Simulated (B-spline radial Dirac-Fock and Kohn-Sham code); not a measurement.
## Energy-loss ionisation edge N7 (4f7/2) of Th

System: atomic thorium in the configuration [Rn] 6d2 7s2. Level of theory: the first Born approximation with generalised oscillator strengths from a Dirac-Hartree-Slater potential (longitudinal and transverse terms; continuum final states only, so no white lines or fine structure); a radial finite-basis atomic code. The edge is taken at 333.1 eV (tabulated value).

Partial cross sections σ(β, Δ) in barn, integrated over a window Δ above the edge and up to the collection semi-angle β, for parallel illumination:

| E₀ (kV) | β (mrad) | Δ = 25 eV | Δ = 50 eV | Δ = 100 eV | Δ = 200 eV | Δ = 300 eV |
| --- | --- | --- | --- | --- | --- | --- |
| 60 | 5 | 120 | 457 | 2390 | 7060 | 10000 |
| 60 | 50 | 743 | 2300 | 10400 | 33100 | 51000 |
| 80 | 5 | 126 | 485 | 2570 | 7790 | 11200 |
| 80 | 50 | 652 | 2000 | 8920 | 28300 | 43900 |
| 100 | 10 | 219 | 826 | 4440 | 14200 | 21200 |
| 100 | 100 | 665 | 1970 | 8320 | 26100 | 40600 |
| 120 | 5 | 130 | 502 | 2720 | 8450 | 12400 |
| 120 | 50 | 538 | 1640 | 7210 | 22900 | 35600 |
| 120 | 100 | ? | ? | ? | ? | ? |
| 200 | 5 | 130 | 505 | 2770 | 8850 | 13200 |
| 200 | 10 | 198 | 733 | 3920 | 12700 | 19400 |
| 300 | 5 | 132 | 509 | 2800 | 9080 | 13700 |
| 300 | 10 | 194 | 702 | 3710 | 12100 | 18600 |
| 300 | 100 | 364 | 1110 | 4860 | 15500 | 24100 |

Question: Give the row for 120 kV and 100 mrad.

Answer: 592 b for 25 eV, 1760 b for 50 eV, 7480 b for 100 eV, 23500 b for 200 eV, 36600 b for 300 eV.

Values without a named source are computed, but for edge energies of neutral atoms, which are taken from tables.
